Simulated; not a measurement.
Ionisation ladder of protactinium, from Pa22+ to Pa43+. Each ion is in the ground configuration listed by NIST, and IE = E(next ion) - E(this ion). Method: scalar-relativistic Kohn-Sham, exchange-only LDA, spin-polarised, spherical densities, point nucleus; open shells are filled with parallel spins first (spin-orbit coupling, left out, can overturn this in heavy ions); computed with a radial shooting solver on a logarithmic mesh with Libxc functionals.

species           configuration  IE, Delta-SCF (eV)  <r> HOMO (bohr)  IE, NIST (eV)    kind  error (eV)
Pa22+             [Xe] 4f14 5d1              540.43            0.784            546  theory        -5.6
Pa23+                 [Xe] 4f14              689.66            0.708            690  theory        -0.3
Pa24+    [Kr] 4d10 4f14 5s2 5p5              720.78            0.702            720  theory        +0.8
Pa25+    [Kr] 4d10 4f14 5s2 5p4              751.72            0.697            760  theory        -8.3
Pa26+    [Kr] 4d10 4f14 5s2 5p3              790.79            0.692            790  theory        +0.8
Pa27+    [Kr] 4d10 4f14 5s2 5p2              822.98            0.687            880  theory       -57.0
Pa28+    [Kr] 4d10 4f14 5s2 5p1              854.99            0.682            920  theory       -65.0
Pa29+        [Kr] 4d10 4f14 5s2              1005.1            0.626           1020  theory       -14.9
Pa30+        [Kr] 4d10 4f14 5s1              1043.2            0.622           1060  theory       -16.8
Pa31+            [Kr] 4d10 4f14              1223.2            0.346           1150  theory       +73.2
Pa32+            [Kr] 4d10 4f13              1284.6            0.342           1220  theory       +64.6
Pa33+            [Kr] 4d10 4f12              1347.0            0.338           1300  theory       +47.0
Pa34+            [Kr] 4d10 4f11              1410.4            0.334           1370  theory       +40.4
Pa35+            [Kr] 4d10 4f10              1474.8            0.331           1450  theory       +24.8
Pa36+             [Kr] 4d10 4f9              1540.1            0.327           1520  theory       +20.1
Pa37+             [Kr] 4d10 4f8              1606.4            0.324           1600  theory        +6.4
Pa38+             [Kr] 4d10 4f7              1690.3            0.320           1670  theory       +20.3
Pa39+             [Kr] 4d10 4f6              1759.5            0.317           1760  theory        -0.5
Pa40+             [Kr] 4d10 4f5              1829.7            0.314           1830  theory        -0.3
Pa41+             [Kr] 4d10 4f4              1900.8            0.311           1910  theory        -9.2
Pa42+             [Kr] 4d10 4f3              1972.8            0.308           1980  theory        -7.2
Pa43+             [Kr] 4d10 4f2              2045.7            0.305           2060  theory       -14.3

Reference values: NIST Atomic Spectra Database (exp. = measured, semi-emp. = semi-empirical, theory = theoretical value adopted there). The ionisation energy per charge of the ion left behind rises most, in proportion, at Pa23+ ([Xe] 4f14), from 23.497 to 28.736 eV. Open shells are spherical and high-spin; term and fine-structure splittings are not resolved. Spin-orbit splitting is averaged out at the scalar-relativistic level.

Timing: 23 timed runs behind this took 0.22 to 0.3 s of wall time each (median 0.24 s), on one thread (processor not recorded).
